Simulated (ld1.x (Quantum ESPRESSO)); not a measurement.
# Tb (Z = 65): excitation energies, all-electron against PAW

ld1.x (Quantum ESPRESSO) 7.5 input, shortened:

```
&input
   title='Tb', zed=65., rel=2, dft='PBE', iswitch=3,
   config='[Xe] 4f9 5d0 6s2 6p0', rel_dist='average'
 /
 &inputp
   pseudotype=3, lpaw=.true., tm=.true., lloc=-1, rcloc=2.35,
   nlcc=.true., new_core_ps=.true., rcore=0.95,
   which_augfun='PSQ', rmatch_augfun_nc=.true.
 /
8
5S  1  0   2.00   0.00  1.70  1.85  0.0
6S  2  0   2.00   0.00  1.70  1.85  0.0
5P  2  1   6.00   0.00  2.35  2.60  0.0
6P  3  1   0.00   0.00  2.35  2.60  0.0
5D  3  2   0.00   0.00  1.90  2.60  0.0
5D  3  2   0.00   1.35  1.90  2.60  0.0
4F  4  3   9.00   0.00  1.30  1.44  0.0
4F  4  3   0.00   2.95  1.30  1.44  0.0
 &test
   configts(1)='4f9 5s2 5p6 5d0 6s2 6p0'
 /
```

Open shells are filled in proportion to 2j + 1 (rel_dist='average').

Energies are relative to the spin-unpolarised reference configuration 4f9 5s2 5p6 5d0 6s2 6p0; without spin polarisation the order of configurations can differ from experiment.

| valence configuration | charge | ΔE all-electron (eV) | error AE − PS (meV) |
| --- | --- | --- | --- |
| 4f9 5s2 5p6 5d0 6s1 6p0 | +1 | 6.166 | -0.3 |
| 4f9 5s2 5p6 5d0 6s0 6p0 | +2 | 17.690 | -2.1 |
| 4f8 5s2 5p6 5d0 6s0 6p0 | +3 | 42.915 | -608 |
| 4f9 5s1 5p6 5d0 6s2 6p0 | +1 | 53.175 | -138 |
| 4f9 5s2 5p5 5d0 6s2 6p0 | +1 | 30.223 | -47 |
| 4f8 5s2 5p6 5d1 6s1 6p0 | +1 | 10.782 | -410 |
| 4f8 5s2 5p6 5d1 6s2 6p0 | 0 | 4.039 | -418 |

Levels in the configuration 4f8 5s2 5p6 5d1 6s2 6p0:

```csv
level,all-electron (eV),pseudo (eV)
4f j=5/2,-9.424,-10.510
4f j=7/2,-8.579,-9.647
5s j=1/2,-51.183,-51.483
5p j=1/2,-31.172,-31.353
5p j=3/2,-26.514,-26.650
5d j=3/2,-2.591,-2.649
5d j=5/2,-2.315,-2.371
6s j=1/2,-4.194,-4.186
```

These tests converged, but a pseudo level misses the all-electron one widely, so the file describes the atom poorly there or has found another state: 4f8 5s2 5p6 5d0 6s0 6p0: empty 6p by 5.4 eV (a node warning on the way).

The ghost test of this file was not conclusive.

The calculation behind this took 3.8 s of wall time on one thread (processor not recorded).
